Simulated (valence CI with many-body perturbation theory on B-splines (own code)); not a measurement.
## Lv CXII in three bases

Computed by valence CI with perturbative core correlation (CI+MBPT): three valence electrons over a frozen Dirac-Fock core [He], a basis of 9 s, 9 p, 8 d, 6 f, 3 g, 1 h functions for each j, with the one-electron correlation potential Σ1 (screened to all orders), the two-electron term Σ2, the three-electron term Σ3, Breit, model QED; selected single and double excitations, second order for the rest, scaled by the run's own slope (own B-spline code, finite nucleus).

The last digits are not significant, and no measured levels were compared; by estimate large intervals hold to a few tenths of a per cent, small ones and those within an open d or f shell to about a per cent. The start configuration was taken from a lighter ion of the sequence.

The reference run has the lowest level (2s^2 2p1/2) J=1/2 and an ionisation energy of 59182.4 eV. Its largest variational space holds 8650 state functions.

Levels are named by their leading jj configuration (3d3/2^4 stands for four electrons in 3d with j = 3/2), which in mixed levels can hold well under half, so a name can repeat and another be missing. Letters in brackets count levels of one name in rising energy.

Changed runs:
A. basis 6 s, 6 p, 5 d, 3 f, 1 g
B. basis 5 s, 5 p, 4 d, 2 f

Excitation energies of the reference run in × 10³ cm⁻¹, and shifts in cm⁻¹:

| Level | Reference | A | B |
| --- | --- | --- | --- |
| (2s 2p1/2^2) J=1/2 | 3633.1 | -479 | -1253 |
| (2s^2 2p3/2) J=3/2 | 113165 | +1156 | +1079 |
| (2s 2p1/2 2p3/2) J=3/2 [a] | 115079 | +738 | +122 |
| (2s 2p1/2 2p3/2) J=5/2 | 115315 | +2184 | +2149 |
| (2s 2p1/2 2p3/2) J=3/2 [b] | 116655 | +1623 | +1622 |
| (2s 2p1/2 2p3/2) J=1/2 | 116719 | +1713 | +1458 |
| (2p1/2^2 2p3/2) J=3/2 | 120293 | +64 | -842 |
| (2s 2p3/2^2) J=5/2 | 228638 | +2077 | +1588 |
| (2s 2p3/2^2) J=1/2 | 230413 | +1724 | +1292 |
| (2s 2p3/2^2) J=3/2 | 230445 | +2060 | +1854 |
| (2p1/2 2p3/2^2) J=3/2 | 232524 | +1630 | +898 |
| (2p1/2 2p3/2^2) J=5/2 | 232581 | +2136 | +1856 |
| Ionisation energy (eV) | 59182.4 | +0.17 | +0.11 |

Run times: 3 timed runs behind this took 6.3 to 17 s of wall time each, on one thread of Arm Neoverse N1. The hosts were shared with other jobs, which can slow a run.
